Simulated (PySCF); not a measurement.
# [Nd(MeCOO)]2+ at several levels of theory

Computed with PySCF 2.14.0 (density fitting, no spin-orbit coupling) at the geometry relaxed with TPSS:

```xyz
8
[Nd(MeCOO)]2+ (singlet in the valence; each metal's 4f electrons, 3 of them, lie in its core potential, out of spins and levels)
Nd    0.0173    0.0000   -0.5731
O     1.0903    0.0000    1.3187
O    -1.1027    0.0000    1.2983
C    -0.0155    0.0000    2.0393
C    -0.0264    0.0000    3.5036
H    -1.0534    0.0000    3.8951
H     0.5452   -0.8810    3.8647
H     0.5452    0.8810    3.8647
```

```json
{"level": "TPSS", "basis": "Nd lcecp-1-SVP with ECP49, O def2-SVP, C def2-SVP, H def2-SVP", "state": "singlet", "HOMO (eV)": "-17.71", "gap (eV)": "4.21", "charge on Nd1 (e)": "1.83", "population of f-type functions on Nd1 (polarisation alone where 4f lies in the core)": "0.06", "dipole about the centre of mass (D)": "2.21", "largest force component (eV/Å)": "0.02"}
{"level": "BP86", "basis": "the same", "state": "singlet", "HOMO (eV)": "-17.75", "gap (eV)": "4.10", "charge on Nd1 (e)": "1.79", "population of f-type functions on Nd1 (polarisation alone where 4f lies in the core)": "0.06", "dipole about the centre of mass (D)": "1.93", "largest force component (eV/Å)": "0.35"}
{"level": "M06-L", "basis": "the same", "state": "singlet", "HOMO (eV)": "-17.79", "gap (eV)": "4.67", "charge on Nd1 (e)": "1.95", "population of f-type functions on Nd1 (polarisation alone where 4f lies in the core)": "0.06", "dipole about the centre of mass (D)": "2.82", "largest force component (eV/Å)": "0.66"}
{"level": "revPBE", "basis": "the same", "state": "singlet", "HOMO (eV)": "-17.61", "gap (eV)": "3.96", "charge on Nd1 (e)": "1.78", "population of f-type functions on Nd1 (polarisation alone where 4f lies in the core)": "0.06", "dipole about the centre of mass (D)": "1.94", "largest force component (eV/Å)": "0.28"}
{"level": "TPSS", "basis": "Nd lcecp-1-TZVP with ECP49, O def2-TZVP, C def2-TZVP, H def2-TZVP", "state": "singlet", "HOMO (eV)": "-17.60", "gap (eV)": "4.27", "charge on Nd1 (e)": "2.00", "population of f-type functions on Nd1 (polarisation alone where 4f lies in the core)": "0.07", "dipole about the centre of mass (D)": "2.20", "largest force component (eV/Å)": "0.51"}
```

In the lcecp rows the 4f levels are missing from HOMO and gap, and the state counts the valence alone.

Charges are Mulliken's, which hang on the basis. The relaxation used the grid (50, 194), these runs (75, 302) or, all-electron (x2c bases, spin-free X2C Hamiltonian), (99, 590).

Problem. What does BLYP with Nd lcecp-1-SVP with ECP49, O def2-SVP, C def2-SVP, H def2-SVP give here?

Solution. state singlet, HOMO (eV) -17.52, gap (eV) 3.80, charge on Nd1 (e) 1.77, population of f-type functions on Nd1 (polarisation alone where 4f lies in the core) 0.06, dipole about the centre of mass (D) 1.91, largest force component (eV/Å) 0.36. Time: 6.3 s on 2 threads of Arm Neoverse V1, on a shared host, from an already converged density.

No frequency check is given that shows the relaxed geometry to be a minimum. An lcecp potential fixes the number of 4f electrons, so in runs with it no electron can move into or out of that shell.
